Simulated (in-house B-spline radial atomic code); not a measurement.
**The oganesson ion Og⁺: [Rn] 5f14 (6d3/2)4 (6d5/2)5 7s2 7p6 (with a hole in an inner shell)**

All numbers are computed (Dirac-Kohn-Sham relativistic LDA, spherical fractional occupations; Fermi nucleus of rms radius 6.13519 fm) with an all-electron radial atomic-structure program (B-spline basis), not measured.

Screening seen three ways: the hydrogenic charge with the same mean radius, Z_r = [3n² - l(l+1)]/(2<r>), the one with the same energy, Z_e = n√(-2ε), and Slater's rules. Values are occupation-weighted means over j. An effective charge above Z reflects the relativistic contraction of the inner shells.

```csv
shell,electrons,ε (eV),<r> (bohr),Z_r,Z_e,Slater
1s,2,-219420,0.008891,168.72,126.99,117.70
2s,2,-45840,0.03638,164.90,116.09,113.85
2p,6,-35282,0.03729,134.09,101.85,113.85
3s,2,-12473,0.09733,138.70,90.83,106.75
3p,6,-9620.5,0.1064,117.45,79.77,106.75
3d,10,-7285.9,0.1017,103.24,69.42,96.85
4s,2,-3682.6,0.2089,114.90,65.81,90.25
4p,6,-2742.9,0.2345,98.09,56.79,90.25
4d,10,-1901.9,0.2476,84.82,47.29,78.85
4f,14,-1280.3,0.234,76.93,38.80,67.45
5s,2,-1028,0.4091,91.67,43.46,60.35
5p,6,-703.74,0.4715,77.41,35.96,60.35
5d,10,-400.31,0.5375,64.19,27.12,46.85
6s,2,-230.3,0.8081,66.82,24.69,28.35
5f,14,-165.73,0.6137,51.33,17.45,35.45
6p,6,-133.99,0.9838,53.87,18.83,28.35
6d,9,-47.699,1.288,39.60,11.23,15.20
7s,2,-37.528,1.77,41.52,11.63,9.10
7p,6,-17.466,2.454,29.54,7.93,9.10
```

The least bound orbital is 7p3/2 at -13.91 eV, and it is also the most diffuse (<r> = 2.678 bohr). The part-filled 6d shell lies below the filled 7p shell in orbital energy.

The calculation behind this took 1.5 s of wall time on one thread (processor not recorded).
